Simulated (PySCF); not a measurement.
# MoO2Br2: computed shieldings and shifts

MoO2Br2, Br2MoO2, point group C2v.

Bonds: Mo1-O2 1.661 Å, Mo1-O3 1.660 Å, Mo1-Br4 2.402 Å, Mo1-Br5 2.396 Å.

GIAO calculations in PySCF 2.14 on the PBE0-D3(BJ)/def2-SVP structure: isolated species, scalar relativity only through the core potential, equivalent atoms averaged; basis pcSseg-1 (def2-TZVP on Mo).

**Question.** Give the isotropic shieldings (ppm) with KT2, PBE0.

**Answer.** 
| atoms | environment | KT2 | PBE0 |
| --- | --- | --- | --- |
| Br4/Br5 | bromine bonded to Mo | 1644 | 1725 |
| O2/O3 | oxygen bonded to Mo | -665.6 | -793.9 |
| HOMO–LUMO gap (eV) | – | 3.41 | 5.30 |

**Question.** And the chemical shifts, against references computed in the same way?

**Answer.** 
```csv
atoms,"nucleus, reference",KT2,PBE0
Br4/Br5,"79Br, HBr",933,859
O2/O3,"17O, H2O",996.2,1128.4
```

**Question.** Which part of the shielding of Br4/Br5 depends on the functional?

**Answer.** Diamagnetic: KT2 3128, PBE0 3124 ppm; paramagnetic: KT2 -1484, PBE0 -1399 ppm. The diamagnetic part, set mainly by inner electrons, hardly moves; the paramagnetic part goes with low-lying magnetically allowed excitations and carries the spread.

Mo is described by an effective core potential, so it has no shielding of its own here; spin–orbit effects on the atoms bonded to it, which can be large, are absent, and the values of these neighbours are rough. Relativistic effects, spin–orbit coupling among them, are left out; they matter for Br and for the light atoms bonded to it. Unscaled 17O shifts of doubly bonded oxygen tend to come out too high, by tens of ppm or more. Experimental scales use liquid or dissolved standards, which lie at an offset from isolated H2O (liquid H2O: subtract about 36 ppm).

Wall time of the runs with 5 atoms in the input: PBE0/pcSseg-1 Mo:def2-TZVP NMR shielding, 18 s; KT2/pcSseg-1 Mo:def2-TZVP NMR shielding, 26 s. They ran on one thread (processor not recorded). The times give a sense of scale, and aren't a controlled comparison.
